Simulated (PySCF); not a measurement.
Ligands exchanged one at a time, C SiH3-C2H5. Gas-phase values, no solvent. One relaxed conformer stands for each flexible species; it need not be the lowest. Strings in code marks are SMILES.

The S1 excitation (TDA) from two functionals at the same geometries (PBE0-D3(BJ)/def2-SVP), both in PySCF: PBE-D3(BJ)/def2-TZVP and TPSSh-D3(BJ)/def2-TZVP. Excitations are Tamm–Dancoff values on a coarser integration grid. The basis has no diffuse functions, so Rydberg states are missing or too high.

```tsv
species	PBE-D3(BJ)/def2-TZVP (eV)
1 of 4 SiH3 replaced by C2H5	6.51
2 of 4 SiH3 replaced by C2H5 (`CCC([SiH3])([SiH3])CC` (C–C–C–Si torsion 56°, Si–C–C–C torsion 58°))	6.41
3 of 4 SiH3 replaced by C2H5 (`CCC([SiH3])(CC)CC`)	6.88
4 of 4 SiH3 replaced by C2H5	7.10
```

**Question.** What does TPSSh-D3(BJ)/def2-TZVP give for each?

**Answer.** 
- 1 of 4 SiH3 replaced by C2H5: 7.08
- 2 of 4 SiH3 replaced by C2H5 (`CCC([SiH3])([SiH3])CC` (C–C–C–Si torsion 56°, Si–C–C–C torsion 58°)): 6.97
- 3 of 4 SiH3 replaced by C2H5 (`CCC([SiH3])(CC)CC`): 7.56
- 4 of 4 SiH3 replaced by C2H5: 7.83
Over these rows, drawn at random from the members with no instability flagged (it was tested for open shells, ions and some series alone), PBE minus TPSSh-D3(BJ): mean -0.64 eV, from -0.73 eV to -0.56 eV.
